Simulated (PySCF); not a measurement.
H6SeSi2 (SMILES [SiH3][Se][SiH3]), singlet, at a GFN2-xTB geometry; PBE/6-31G, IEF-PCM(dichloromethane) in PySCF.

Input for PySCF:
```python
from pyscf import gto, scf, dft, solvent

mol = gto.Mole()
mol.atom = '''
    Se   -0.523871    0.257141    0.457081
    Si    1.264004    1.356835   -0.441931
    H     1.016627    2.756077   -0.134079
    H     1.287387    1.090619   -1.876923
    H     2.477634    0.850302    0.191476
    Si   -0.281538   -1.839070   -0.415077
    H     1.077412   -2.295034   -0.139527
    H    -0.512299   -1.762705   -1.854447
    H    -1.289693   -2.630746    0.270874
'''
mol.basis = '6-31g'
mol.charge = 0
mol.spin = 0
mol.verbose = 4
mol.build()

mf = dft.RKS(mol)
mf.xc = 'pbe'
mf = mf.PCM()
mf.with_solvent.method = 'IEF-PCM'
mf.with_solvent.eps = 8.93
mf.with_solvent.vdw_scale = 1.1
mf.kernel()
```

It wrote (shortened):

```
PySCF version 2.14.0

[INPUT] verbose = 4
[INPUT] num. atoms = 9
[INPUT] num. electrons = 68
[INPUT] charge = 0
[INPUT] spin (= nelec alpha-beta = 2S) = 0
[INPUT] symmetry False subgroup None
[INPUT] Mole.unit = angstrom
[INPUT] Symbol           X                Y                Z      unit          X                Y                Z       unit  Magmom
[INPUT]  1 Se    -0.523871000000   0.257141000000   0.457081000000 AA   -0.989972714602   0.485926065397   0.863757906742 Bohr   0.0
[INPUT]  2 Si     1.264004000000   1.356835000000  -0.441931000000 AA    2.388621380355   2.564046546224  -0.835128555955 Bohr   0.0
[INPUT]  3 H      1.016627000000   2.756077000000  -0.134079000000 AA    1.921146600838   5.208230708213  -0.253372589056 Bohr   0.0
[INPUT]  4 H      1.287387000000   1.090619000000  -1.876923000000 AA    2.432808846325   2.060971216247  -3.546870426897 Bohr   0.0
[INPUT]  5 H      2.477634000000   0.850302000000   0.191476000000 AA    4.682049696911   1.606837903170   0.361837199427 Bohr   0.0
[INPUT]  6 Si    -0.281538000000  -1.839070000000  -0.415077000000 AA   -0.532029713658  -3.475338623904  -0.784381850606 Bohr   0.0
[INPUT]  7 H      1.077412000000  -2.295034000000  -0.139527000000 AA    2.036013603320  -4.336985706565  -0.263667816982 Bohr   0.0
[INPUT]  8 H     -0.512299000000  -1.762705000000  -1.854447000000 AA   -0.968104803889  -3.331029688401  -3.504396942521 Bohr   0.0
[INPUT]  9 H     -1.289693000000  -2.630746000000   0.270874000000 AA   -2.437166554769  -4.971389443295   0.511877674265 Bohr   0.0

nuclear repulsion = 329.159802463551
number of shells = 37
number of NR pGTOs = 206
number of NR cGTOs = 65
basis = 6-31g
ecp = {}

******** <class 'pyscf.solvent._attach_solvent.PCMRKS'> ********
method = PCMRKS
initial guess = minao
damping factor = 0
level_shift factor = 0
DIIS = <class 'pyscf.scf.diis.CDIIS'>
diis_start_cycle = 1
diis_space = 8
diis_damp = 0
SCF conv_tol = 1e-09
SCF conv_tol_grad = None
SCF max_cycles = 50
direct_scf = True
direct_scf_tol = 1e-13
XC library pyscf.dft.libxc version 7.1.2
    S. Lehtola, C. Steigemann, M. J. T. Oliveira, and M. A. L. Marques,  SoftwareX 7, 1–5 (2018)
XC functionals = pbe
    J. P. Perdew, K. Burke, and M. Ernzerhof,  Phys. Rev. Lett. 77, 3865 (1996)
    J. P. Perdew, K. Burke, and M. Ernzerhof,  Phys. Rev. Lett. 78, 1396 (1997)
    J. P. Perdew, K. Burke, and M. Ernzerhof,  Phys. Rev. Lett. 77, 3865 (1996)
    J. P. Perdew, K. Burke, and M. Ernzerhof,  Phys. Rev. Lett. 78, 1396 (1997)
radial grids:
    Treutler-Ahlrichs [JCP 102, 346 (1995); DOI:10.1063/1.469408] (M4) radial grids

becke partition: Becke, JCP 88, 2547 (1988); DOI:10.1063/1.454033
pruning grids: <function nwchem_prune>
grids dens level: 3
symmetrized grids: False
atomic radii adjust function: <function treutler_atomic_radii_adjust>
small_rho_cutoff = 0
******** <class 'pyscf.solvent.pcm.PCM'> (In testing) ********

WARN: PCM is an experimental feature. It is still in testing.
Features and APIs may be changed in the future.

lebedev_order = 29 (302 grids per sphere)
eps = 8.93
frozen = False
Set gradient conv threshold to 3.16228e-05
Initial guess from minao.
tot grids = 117632
PCM E_diel = -0.00110635831564909
Solvent Energy = -0.00110635831564909
init E= -2982.13619372837
  HOMO = -0.252770286359745  LUMO = -0.0538993979767  gap/eV = 5.41155
PCM E_diel = -0.00907620824327556
Solvent Energy = -0.00907620824327556
cycle= 1 E= -2982.9892221842  delta_E= -0.853  |g|= 0.292  |ddm|= 2.69
  HOMO = -0.16590006778309  LUMO = -0.0271767851106652  gap/eV = 3.77485
PCM E_diel = -0.00189910877287508
Solvent Energy = -0.00189910877287508
cycle= 2 E= -2982.97021006974  delta_E= 0.019  |g|= 0.404  |ddm|= 1.15
  HOMO = -0.20598729567965  LUMO = -0.0362528071774584  gap/eV = 4.61871
PCM E_diel = -0.00543090402292795
Solvent Energy = -0.00543090402292795
cycle= 3 E= -2983.01319380734  delta_E= -0.043  |g|= 0.0197  |ddm|= 0.689
  HOMO = -0.205147198912271  LUMO = -0.036220986142554  gap/eV = 4.59672
PCM E_diel = -0.00503635187850412
Solvent Energy = -0.00503635187850412
cycle= 4 E= -2983.01333255539  delta_E= -0.000139  |g|= 0.00457  |ddm|= 0.0429
  HOMO = -0.205988062010654  LUMO = -0.0368737075874779  gap/eV = 4.60184
PCM E_diel = -0.00506683143021464
Solvent Energy = -0.00506683143021464
cycle= 5 E= -2983.01334123736  delta_E= -8.68e-06  |g|= 0.00078  |ddm|= 0.0102
  HOMO = -0.205939829533  LUMO = -0.0367592890449777  gap/eV = 4.60364
PCM E_diel = -0.00508027938782551
Solvent Energy = -0.00508027938782551
cycle= 6 E= -2983.01334149162  delta_E= -2.54e-07  |g|= 0.000188  |ddm|= 0.00178
  HOMO = -0.205909195584822  LUMO = -0.0367500860908585  gap/eV = 4.60305
PCM E_diel = -0.00507585870153124
Solvent Energy = -0.00507585870153124
cycle= 7 E= -2983.01334150723  delta_E= -1.56e-08  |g|= 1.99e-05  |ddm|= 0.000464
  HOMO = -0.205911475402866  LUMO = -0.0367502017355306  gap/eV = 4.60311
PCM E_diel = -0.00507626363870408
Solvent Energy = -0.00507626363870408
cycle= 8 E= -2983.01334150742  delta_E= -1.89e-10  |g|= 1.58e-06  |ddm|= 4.4e-05
  HOMO = -0.205911292220546  LUMO = -0.0367501854155501  gap/eV = 4.60311
PCM E_diel = -0.00507626114447189
Solvent Energy = -0.00507626114447189
Extra cycle  E= -2983.01334150741  delta_E= 5e-12  |g|= 1.16e-06  |ddm|= 4.84e-06
converged SCF energy = -2983.01334150741
```
